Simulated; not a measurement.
A set of 12 reactions (silylene extrusion), with CCSD(T)/CBS values in kJ/mol:

```
                                                reaction     ΔE
                         `C[SiH](O)S` → `O[SiH]` + CH₃SH  319.6
                         `N[SiH](N)Cl` → NH₃ + `N[Si]Cl`  195.0
         `[NH2][GeH2][SiH2]F` → `[NH2][GeH3]` + `F[SiH]`  206.0
            `O[SiH2][SiH](F)S` → `O[SiH](F)S` + `[SiH2]`  194.1
`F[SiH2][AlH][NH][SiH3]` → `[AlH2][NH][SiH3]` + `F[SiH]`  195.2
                           `B[SiH](O)F` → BH₃ + `O[Si]F`  109.5
                           `CC[SiH2]F` → H–F + `CC[SiH]`  369.6
    `O[SiH](O)[SiH2][SiH3]` → `O[SiH2][SiH3]` + `O[SiH]`  217.9
                       `F[SiH](Cl)Cl` → `Cl[Si]Cl` + H–F  287.6
             `CO[SiH2]N[SiH2]F` → `CO[SiH2]N` + `F[SiH]`  281.4
                           `C[SiH](O)S` → CH₄ + `O[Si]S`  147.3
   `F[SiH2]N([SiH3])[SiH3]` → `[SiH3]N[SiH3]` + `F[SiH]`  285.2
```

Isolated molecules relaxed with PBE0-D4/def2-TZVP; ΔE leaves out vibrations. CBS: MP2 limit from def2 TZ/QZ plus the TZ coupled-cluster correction, frozen cores. This one scheme is used for every species. DFT in def2-TZVPP. B3LYP here is the variant with VWN-RPA as its local correlation; programs differ in this. For Ge outer-core shells are correlated without core-valence functions, which leaves a few kJ/mol of doubt a bond. Scalar relativity is left out up to krypton. Each species was taken in one conformer, which may not be the lowest.

(1) Give the mean, mean absolute and largest difference (level minus CCSD(T)/CBS, kJ/mol) for: r2SCAN-D4, PBE0-D4, B3LYP-D4, ωB97X-V, r2SCAN, B3LYP, HF/def2-TZVPP, SCS-MP2/def2-TZVPP, CCSD/def2-TZVPP, HF/def2-QZVPP, MP2/def2-QZVPP, HF/CBS(def2), MP2/CBS(def2), CCSD/CBS(def2). (Estimate.)

The largest T1 diagnostic in the set is 0.016, for `O[SiH]` (customary mark 0.02).

CCSD(T)/CBS is a level of theory with its own doubt, and the functionals carry their triple-zeta basis error, so these figures describe this set and don't rank the functionals.

Results:

(1) Computed: 
```json
{"level": "r2SCAN-D4", "mean": "16.8", "mean absolute": "16.8", "largest": "23.0"}
{"level": "PBE0-D4", "mean": "8.7", "mean absolute": "9.0", "largest": "20.9"}
{"level": "B3LYP-D4", "mean": "-7.7", "mean absolute": "7.9", "largest": "-15.0"}
{"level": "ωB97X-V", "mean": "8.9", "mean absolute": "8.9", "largest": "15.9"}
{"level": "r2SCAN", "mean": "14.6", "mean absolute": "14.6", "largest": "21.0"}
{"level": "B3LYP", "mean": "-20.5", "mean absolute": "20.5", "largest": "-31.5"}
{"level": "HF/def2-TZVPP", "mean": "-7.8", "mean absolute": "13.4", "largest": "-27.3"}
{"level": "SCS-MP2/def2-TZVPP", "mean": "-0.1", "mean absolute": "4.6", "largest": "8.4"}
{"level": "CCSD/def2-TZVPP", "mean": "-6.7", "mean absolute": "6.9", "largest": "-14.7"}
{"level": "HF/def2-QZVPP", "mean": "-7.5", "mean absolute": "13.9", "largest": "-26.9"}
{"level": "MP2/def2-QZVPP", "mean": "12.6", "mean absolute": "12.6", "largest": "18.0"}
{"level": "HF/CBS(def2)", "mean": "-7.4", "mean absolute": "14.0", "largest": "-26.8"}
{"level": "MP2/CBS(def2)", "mean": "14.8", "mean absolute": "14.8", "largest": "21.4"}
{"level": "CCSD/CBS(def2)", "mean": "-1.3", "mean absolute": "2.4", "largest": "-5.5"}
```

Wall-clock times of runs on species here (2 to 14 atoms): PBE0-D4/def2-TZVPP single point (30 runs), 0.15 to 5.5 s each on 2 to 4 threads, plus one NVIDIA H100 GPU for one of the runs; r2SCAN-D4/def2-TZVPP single point (30 runs), 0.5 to 7.5 s each on 2 to 4 threads, plus one NVIDIA H100 GPU for one of the runs; wB97X-V/def2-TZVPP single point (30 runs), 0.4 to 12 s each on 2 to 4 threads, plus one NVIDIA H100 GPU for one of the runs; CCSD(T)/def2-TZVPP single point (30 runs), 0.25 s to 13 min each on 2 to 4 threads, plus one NVIDIA H100 GPU for 5 of the runs; MP2/def2-QZVPP single point (15 runs), 4 to 33 s each on 2 to 4 threads, plus one NVIDIA H100 GPU for one of the runs; PBE0-D4/def2-TZVP vibrational analysis (24 runs), 0.9 s to 3.6 min each on 2 to 4 threads, plus one NVIDIA H100 GPU for one of the runs. They ran on various AMD EPYC, Arm Neoverse and Intel Xeon processors (where recorded). Some hosts and some GPUs were shared, and the program was a development build.
